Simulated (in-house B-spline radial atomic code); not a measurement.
Ionisation energies along the 73-electron series, configuration [Xe] 4f14 5d5, as differences of self-consistent energies. Dirac energy differences include first-order Breit, QED and recoil terms. NIST's values go from ground level to ground level; the uncertainty of those that are theory runs from under 0.1 % in few-electron ions to several per cent in heavy many-electron ones. Computed with a B-spline radial code for spherical atoms: Dirac-Hartree-Fock, average of the configuration, finite nuclei.

```json
{"ion": "Ra15+", "configuration after": "[Xe] 4f14 5d4", "ionisation energy (eV)": "326.6", "IE/(q+1)² (eV)": "1.2757", "Breit and QED recoil part (eV)": "-0.10097", "tabulated value (eV)": "324", "tabulated kind": "tabulated theory", "computed minus tabulated (eV)": "2.6"}
{"ion": "Ac16+", "configuration after": "[Xe] 4f14 5d4", "ionisation energy (eV)": "358.7", "IE/(q+1)² (eV)": "1.2413", "Breit and QED recoil part (eV)": "-0.11868", "tabulated value (eV)": "355", "tabulated kind": "tabulated theory", "computed minus tabulated (eV)": "3.7"}
{"ion": "Th17+", "configuration after": "[Xe] 4f14 5d4", "ionisation energy (eV)": "392.1", "IE/(q+1)² (eV)": "1.2102", "Breit and QED recoil part (eV)": "-0.13779", "tabulated value (eV)": "389", "tabulated kind": "tabulated theory", "computed minus tabulated (eV)": "3.1"}
{"ion": "Pa18+", "configuration after": "[Xe] 4f14 5d4", "ionisation energy (eV)": "?", "IE/(q+1)² (eV)": "?", "Breit and QED recoil part (eV)": "?", "tabulated value (eV)": "?", "tabulated kind": "tabulated theory", "computed minus tabulated (eV)": "?"}
{"ion": "U19+", "configuration after": "[Xe] 4f14 5d4", "ionisation energy (eV)": "462.4", "IE/(q+1)² (eV)": "1.156", "Breit and QED recoil part (eV)": "-0.18029", "tabulated value (eV)": "458", "tabulated kind": "tabulated theory", "computed minus tabulated (eV)": "4.4"}
{"ion": "Np20+", "configuration after": "[Xe] 4f14 5d4", "ionisation energy (eV)": "?", "IE/(q+1)² (eV)": "?", "Breit and QED recoil part (eV)": "?", "tabulated value (eV)": "?", "tabulated kind": "tabulated theory", "computed minus tabulated (eV)": "?"}
{"ion": "Pu21+", "configuration after": "[Xe] 4f14 5d4", "ionisation energy (eV)": "537.4", "IE/(q+1)² (eV)": "1.1104", "Breit and QED recoil part (eV)": "-0.22874", "tabulated value (eV)": "532", "tabulated kind": "tabulated theory", "computed minus tabulated (eV)": "5.4"}
{"ion": "Am22+", "configuration after": "[Xe] 4f14 5d4", "ionisation energy (eV)": "576.7", "IE/(q+1)² (eV)": "1.0902", "Breit and QED recoil part (eV)": "-0.25529", "tabulated value (eV)": "571", "tabulated kind": "tabulated theory", "computed minus tabulated (eV)": "5.7"}
{"ion": "Cm23+", "configuration after": "[Xe] 4f14 5d4", "ionisation energy (eV)": "617.2", "IE/(q+1)² (eV)": "1.0715", "Breit and QED recoil part (eV)": "-0.2834", "tabulated value (eV)": "611", "tabulated kind": "tabulated theory", "computed minus tabulated (eV)": "6.2"}
{"ion": "Bk24+", "configuration after": "[Xe] 4f14 5d4", "ionisation energy (eV)": "?", "IE/(q+1)² (eV)": "?", "Breit and QED recoil part (eV)": "?", "tabulated value (eV)": "?", "tabulated kind": "tabulated theory", "computed minus tabulated (eV)": "?"}
{"ion": "Cf25+", "configuration after": "[Xe] 4f14 5d4", "ionisation energy (eV)": "701.6", "IE/(q+1)² (eV)": "1.0379", "Breit and QED recoil part (eV)": "-0.34457", "tabulated value (eV)": "695", "tabulated kind": "tabulated theory", "computed minus tabulated (eV)": "6.6"}
{"ion": "Es26+", "configuration after": "[Xe] 4f14 5d4", "ionisation energy (eV)": "745.6", "IE/(q+1)² (eV)": "1.0227", "Breit and QED recoil part (eV)": "-0.37769", "tabulated value (eV)": "738", "tabulated kind": "tabulated theory", "computed minus tabulated (eV)": "7.6"}
{"ion": "Fm27+", "configuration after": "[Xe] 4f14 5d4", "ionisation energy (eV)": "790.7", "IE/(q+1)² (eV)": "1.0086", "Breit and QED recoil part (eV)": "-0.41255", "tabulated value (eV)": "782", "tabulated kind": "tabulated theory", "computed minus tabulated (eV)": "8.7"}
```

(1) Fill in the row of Pa18+.

(2) Fill in the row of Np20+.

(3) Fill in the row of Bk24+.

Where a p, d or f electron is removed, the computed value is a mean over both j, so part of the spin-orbit splitting enters the gap to the tabulated one, beside averaging over terms, missing correlation and the tabulated value's own uncertainty.

Answers

(1) ionisation energy (eV): 426.6; IE/(q+1)² (eV): 1.1818; Breit and QED recoil part (eV): -0.1583; tabulated value (eV): 423; computed minus tabulated (eV): 3.6.

(2) ionisation energy (eV): 499.3; IE/(q+1)² (eV): 1.1322; Breit and QED recoil part (eV): -0.20374; tabulated value (eV): 495; computed minus tabulated (eV): 4.3.

(3) ionisation energy (eV): 658.8; IE/(q+1)² (eV): 1.0541; Breit and QED recoil part (eV): -0.31315; tabulated value (eV): 652; computed minus tabulated (eV): 6.8.

Timing: 26 timed runs behind this took 0.9 to 2 s of wall time each (median 1.2 s), on one thread (processor not recorded).
